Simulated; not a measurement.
All-electron atom: the einsteinium ion Es77+ in [Ar] 3d4.

All-electron calculation, scalar-relativistic Kohn-Sham, r2SCAN, spin-polarised, spherical densities, finite nucleus; open shells are filled with parallel spins first (spin-orbit coupling, left out, can overturn this in heavy ions); meta-GGA in the generalised Kohn-Sham scheme; Fermi nuclear charge, rms radius 5.85 fm (estimated from 0.836 A^(1/3) + 0.57 fm). Program: a radial shooting solver on a logarithmic mesh with Libxc functionals.

Energy parts (eV):
| part | energy |
|---|---|
| total | -731174.96 |
| kinetic | 923487.32 |
| electron-nucleus | -1723405.51 |
| Hartree | 76863.00 |
| exchange-correlation | -8119.77 |

Orbitals (lengths in bohr, moments of r in powers of bohr; <r^-3> diverges for s and p1/2; r(90%) holds 90 % of the orbital's charge):
| orbital | occ. | eigenvalue (eV) | <r^-3> | <r> | <r^4> | r(90%) |
|---|---|---|---|---|---|---|
| 1s up | 1 | -145549.6 | - | 0.01219 | 1.311e-07 | 0.0228 |
| 1s down | 1 | -145549.5 | - | 0.01219 | 1.311e-07 | 0.0228 |
| 2s up | 1 | -33087.67 | - | 0.05090 | 0.00001686 | 0.0798 |
| 2s down | 1 | -33051.58 | - | 0.05085 | 0.00001680 | 0.0797 |
| 2p up | 3 | -27932.20 | 66110 | 0.04840 | 0.00001646 | 0.0792 |
| 2p down | 3 | -27900.24 | 66280 | 0.04834 | 0.00001638 | 0.0791 |
| 3s up | 1 | -12618.07 | - | 0.1270 | 0.0005068 | 0.186 |
| 3s down | 1 | -12572.09 | - | 0.1273 | 0.0005103 | 0.186 |
| 3p up | 3 | -11160.30 | 18450 | 0.1309 | 0.0006026 | 0.195 |
| 3p down | 3 | -11116.17 | 18320 | 0.1312 | 0.0006073 | 0.195 |
| 3d up | 4 | -10177.36 | 1943 | 0.1179 | 0.0004298 | 0.180 |
| 3d down | 0 | -10119.94 | 1936 | 0.1182 | 0.0004349 | 0.181 |

The highest occupied level is 3d up at -10177.4 eV. The electron density at the nucleus is 1.246e+07 e/bohr^3 (large components only). The spin density at the nucleus is -366 e/bohr^3 (1s -49, 2s -1789, 3s 1472).

The calculation behind this took 0.16 s of wall time on one thread (processor not recorded).
